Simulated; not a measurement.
The numbers below are computed, except where a source is named.
Sg4+, configuration [Hg] 5f14 6p5 6d3 (not the ground configuration). Level of theory: scalar-relativistic Kohn-Sham, exchange-only B88, spin-polarised, spherical densities, finite nucleus; open shells are filled with parallel spins first (spin-orbit coupling, left out, can overturn this in heavy ions); Fermi nuclear charge, rms radius 5.97 fm (estimated from 0.836 A^(1/3) + 0.57 fm) (a radial shooting solver on a logarithmic mesh with Libxc functionals).

Unscreened Slater integrals over Kohn-Sham orbitals (cm^-1). They are taken over the spin-up orbitals.

F0(6d,6d): 106380
F2(6d,6d): 57897
F4(6d,6d): 39133
F0(6d,5f): 130850
F2(6d,5f): 40961
F4(6d,5f): 20955
G1(6d,5f): 16929
G3(6d,5f): 14320
G5(6d,5f): 11285
F0(6d,6p): 120780
F2(6d,6p): 60109
G1(6d,6p): 67317
G3(6d,6p): 42608
F0(6d,6s): 126950
G2(6d,6s): 32079
F0(5f,5f): 231520
F2(5f,5f): 116670
F4(5f,5f): 77054
F6(5f,5f): 56947
F0(5f,6p): 170490
F2(5f,6p): 70990
G2(5f,6p): 39001
G4(5f,6p): 30055
F0(5f,6s): 199840
G3(5f,6s): 56724
F0(6p,6p): 146980
F2(6p,6p): 80894
F0(6p,6s): 161120
G1(6p,6s): 96826
F0(6s,6s): 182970

Derived for the open shells (J is the average intra-shell exchange parameter used in DFT+U). 6p: J = F2/5 = 16180 cm^-1. 6d: Racah B = F2/49 - 5 F4/441 = 737.9 cm^-1, C = 35 F4/441 = 3106 cm^-1, C/B = 4.21, F4/F2 = 0.676, J = (F2 + F4)/14 = 6931 cm^-1.

Run time: the run behind this took 0.39 s (wall time) on one thread (processor not recorded).
